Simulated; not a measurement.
`[CH3][GeH2][C]#CF` + `OB(O)[TeH]` → `[CH3][GeH2][B](O)O` + `FC#C[TeH]`  (redistribution)

Gas-phase electronic energies from the program, PBE0-D4/def2-TZVP geometries. CCSD(T)/CBS adds triple-zeta CCSD(T) − MP2 to the extrapolated MP2 energy (def2 sets, frozen cores). DFT in def2-TZVPP. def2 core potentials past Kr. For Ge, Te outer-core shells are correlated without core-valence functions, which leaves a few kJ/mol of doubt a bond. Scalar relativity is left out up to krypton. Each species was taken in one conformer, which may not be the lowest.

`[CH3][GeH2][C]#CF`:

Cartesian coordinates in Å:
```
C -1.120 1.104 0.500
Ge 0.368 0.526 -0.614
C 0.835 -1.258 -0.153
C 1.119 -2.386 0.150
F 1.421 -3.578 0.469
H -1.403 2.127 0.250
H -0.836 1.063 1.552
H -1.979 0.451 0.342
H -0.011 0.542 -2.104
H 1.607 1.409 -0.393
```

`OB(O)[TeH]`:

Cartesian coordinates in Å:
```
O -0.857 1.149 -0.165
B -0.413 -0.087 0.159
O -1.304 -0.922 0.745
Te 1.653 -0.754 -0.230
H -0.201 1.712 -0.576
H -0.974 -1.793 0.968
H 2.096 0.694 -0.901
```

`[CH3][GeH2][B](O)O`:

```xyz
12

C     1.863   -0.143    0.107
Ge    0.188    0.625   -0.573
B    -1.494   -0.283    0.278
O    -2.121   -1.343   -0.298
O    -2.027    0.124    1.461
H     2.720    0.347   -0.356
H     1.909   -1.210   -0.115
H     1.928   -0.013    1.188
H     0.171    0.463   -2.111
H     0.199    2.143   -0.280
H    -1.745   -1.598   -1.142
H    -1.589    0.888    1.839
```

`FC#C[TeH]`:

Cartesian coordinates in Å:
```
F -1.099 2.292 0.558
C -0.687 1.118 0.297
C -0.284 0.015 0.049
Te 0.232 -1.895 -0.351
H 1.838 -1.529 -0.553
```

```
             level  ΔE (kJ/mol)
            PBE-D4         94.5
            B2PLYP        104.3
           r2SCANh        108.0
CCSD(T)/def2-TZVPP        105.8
```

(1) What does CCSD(T)/CBS give? (Best estimate.)

Largest T1 diagnostic among the species: 0.013.

Results:

(1) The calculation gave: +104.1 kJ/mol. The listed levels differ from it by -9.6, 0.2, 3.9, 1.7 kJ/mol.

From r2SCAN to r2SCAN0 (25 % exact exchange), in def2-TZVPP and without D4, ΔE moves by +3.8 kJ/mol. At CCSD(T), def2-SVP lies +9.7 kJ/mol from the extrapolated value and def2-TZVPP +1.7 kJ/mol.

CCSD(T)/CBS has its own doubt, a few kJ/mol and more with outer-core shells, so smaller differences from it don't rank the levels.

Wall-clock times of runs on species here (5 to 12 atoms): PBE-D4/def2-TZVPP single point (4 runs), 1.2 to 2.9 s each; PBE0-D4/def2-TZVPP single point (4 runs), 1.6 to 3.5 s each; CCSD(T)/def2-SVP single point (4 runs), 3.1 to 14 s each; PBE0-D4/def2-TZVP relaxation (4 runs), 13 to 52 s each; CCSD(T)/def2-TZVPP single point (4 runs), 46 s to 5.9 min each; PBE0-D4/def2-TZVP vibrational analysis (4 runs), 65 s to 3.3 min each. They ran on 2 to 4 threads of various Arm Neoverse and Intel Xeon processors (where recorded). Some hosts were shared with other jobs. The program was a development build.
